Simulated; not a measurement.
C$_{2}$H$_{10}$Si$_{2}$ (`[SiH3]CC[SiH3]`), 14 atoms. Charge 0, multiplicity 1. Hardware: A = 2 threads of an AMD EPYC 7R13 on a shared host; B = 2 threads of an AMD EPYC 7R13 on a shared host and a share of an NVIDIA H100 80 GB. Correlated methods freeze the cores. Open-shell runs search over several starts.

Task: How many basis functions does each run have, and how long does it take? RHF-CCSD(T)/cc-pV(T+d)Z energy [B]; UKS B2PLYP (frozen core)/def2-TZVPP energy of the cation [B]; UHF-MP2/def2-QZVPP energy of the cation [B]; RKS ωB97M-V/def2-QZVPP energy [B]; UKS r2SCAN-D4/def2-TZVPP energy of the cation [B]; direct RPA on PBE orbitals/def2-TZVPP energy [B]; UKS PBE0-D4/def2-TZVPP energy of the cation [B]; RHF-CCSD(T)/def2-TZVPP energy [B]; RKS PBE0-D4/def2-SVP energy [A]; RKS r2SCAN0-D4/def2-TZVPP energy [B]; UHF-CCSD(T)/def2-TZVPP energy of the cation [B]; RHF-MP2/def2-QZVPP energy [B]. (Estimate.)

Result: the program gave: Other jobs shared the machine, so times are rough.

```
                                level                       job  functions  wall time  peak host memory (GiB)
                 RKS PBE0-D4/def2-SVP                energy [A]        114      1.6 s                    0.51
            RKS r2SCAN0-D4/def2-TZVPP                energy [B]        286      2.3 s                    0.86
               RHF-CCSD(T)/def2-TZVPP                energy [B]        286      5.5 s                    0.81
                   RHF-MP2/def2-QZVPP                energy [B]        554        6 s                     1.1
direct RPA on PBE orbitals/def2-TZVPP                energy [B]        286        7 s                     1.3
               UKS PBE0-D4/def2-TZVPP  energy of the cation [B]        286        7 s                    0.89
               RKS ωB97M-V/def2-QZVPP                energy [B]        554        8 s                     1.2
             UKS r2SCAN-D4/def2-TZVPP  energy of the cation [B]        286       12 s                    0.94
              RHF-CCSD(T)/cc-pV(T+d)Z                energy [B]        278       12 s                     0.8
  UKS B2PLYP (frozen core)/def2-TZVPP  energy of the cation [B]        286       18 s                     1.3
                   UHF-MP2/def2-QZVPP  energy of the cation [B]        554       21 s                     1.2
               UHF-CCSD(T)/def2-TZVPP  energy of the cation [B]        286       42 s                    0.84
```
